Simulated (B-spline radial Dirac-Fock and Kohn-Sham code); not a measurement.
Magnetic form factor of the 3d shell of Rf⁸¹⁺

System: Rf⁸¹⁺ in the configuration [Ar] 3d5 (predicted ground configuration).

The computed values come from a B-spline atomic structure program: Dirac-Fock orbitals of the configuration average with a finite nucleus. ⟨j_K⟩ is the integral of the 3d radial density with the spherical Bessel function j_K(4πsr), s = sin θ/λ.

```
s (Å⁻¹)    ⟨j0⟩    ⟨j2⟩    ⟨j4⟩
      0  1.0000  0.0000  0.0000
   0.05  0.9997  0.0001  0.0000
    0.1  0.9989  0.0004  0.0000
   0.15  0.9976  0.0010  0.0000
    0.2  0.9958  0.0017  0.0000
   0.25  0.9934  0.0026  0.0000
    0.3  0.9905  0.0038  0.0000
   0.35  0.9871  0.0052  0.0000
    0.4  0.9831  0.0067  0.0000
   0.45  0.9787  0.0085  0.0000
    0.5  0.9738  0.0104  0.0000
    0.6  0.9625  0.0149  0.0001
    0.7  0.9492  0.0201  0.0002
    0.8  0.9342  0.0259  0.0003
    0.9  0.9175  0.0324  0.0004
      1  0.8992  0.0394  0.0007
    1.1  0.8793  0.0470  0.0010
    1.2  0.8581  0.0549  0.0013
    1.4  0.8119  0.0719  0.0024
    1.6  0.7617  0.0898  0.0039
```

Radial moments of the shell: ⟨r²⟩ = 0.01443, ⟨r⁴⟩ = 0.0003487, ⟨r⁶⟩ = 1.269e-05 in powers of bohr.
